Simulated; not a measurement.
Reactions of C$_{3}$H$_{10}$AlN, SMILES `CC[N](C)[AlH2]`.

Gas-phase electronic energies from the program, PBE0-D4/def2-TZVP geometries. CCSD(T)/CBS is the MP2 limit (def2-TZVPP, def2-QZVPP) plus CCSD(T) − MP2 in def2-TZVPP, frozen cores. This one scheme is used for every species. DFT in def2-TZVPP. For Br outer-core shells are correlated without core-valence functions, which leaves a few kJ/mol of doubt a bond. Scalar relativity is left out up to krypton. Each species was taken in one conformer, which may not be the lowest.

```
                                                                  reaction  CCSD(T)/CBS(def2) (kJ/mol)
                    `CC[N](C)[AlH2]` + `B1CN1` → `CCN1BC1` + `C[NH][AlH2]`                           ?
                            `CC[N](C)[AlH2]` + HBr → `[AlH2][Br]` + `CCNC`                         -76
                        `CC[N](C)[AlH2]` + `NBO` → `OB[NH][AlH2]` + `CCNC`                           6
                     `CC[N](C)[AlH2]` + `FCSS` → `CSSCF` + `C[N](C)[AlH2]`                           ?
       `CC[N](C)[AlH2]` + `S[SiH]1CC1` → `[AlH2][C@H]1C[Si@@H]1S` + `CCNC`                          64
                        `CC[N](C)[AlH2]` + `CCN` → `CC[NH][AlH2]` + `CCNC`                          -7
                      `CC[N](C)[AlH2]` + `CCSS` → `CCSSCC` + `C[NH][AlH2]`                         -34
`CC[N](C)[AlH2]` + `C[SiH2]N[SiH3]` → `C[SiH2]N(C)[SiH3]` + `CC[NH][AlH2]`                           8
   `CC[N](C)[AlH2]` + `OC[SiH2][SiH3]` → `[AlH2][O]C[SiH2][SiH3]` + `CCNC`                         -48
        `CC[N](C)[AlH2]` + `C[SiH](O)Cl` → `CO[SiH](C)Cl` + `CC[NH][AlH2]`                           ?
```

Fill in the missing values. (Best estimate.)

The program gave: `CC[N](C)[AlH2]` + `B1CN1` → `CCN1BC1` + `C[NH][AlH2]`: -20.7 kJ/mol; `CC[N](C)[AlH2]` + `FCSS` → `CSSCF` + `C[N](C)[AlH2]`: -2.5 kJ/mol; `CC[N](C)[AlH2]` + `C[SiH](O)Cl` → `CO[SiH](C)Cl` + `CC[NH][AlH2]`: +20.0 kJ/mol.

Largest T1 diagnostic: 0.014, for `[AlH2][O]C[SiH2][SiH3]`.

Wall-clock times of runs on species here (2 to 16 atoms): PBE0-D4/def2-TZVPP single point (24 runs), 0.5 to 6 s each on 2 to 4 threads, plus one NVIDIA H100 GPU for 2 of the runs; PBE0-D4/def2-TZVP vibrational analysis (20 runs), 3.5 s to 5.2 min each on 2 to 4 threads, plus one NVIDIA H100 GPU for 2 of the runs. They ran on various AMD EPYC, Arm Neoverse and Intel Xeon processors (where recorded). Some hosts and some GPUs were shared, so the times are rough. The program was a development build.
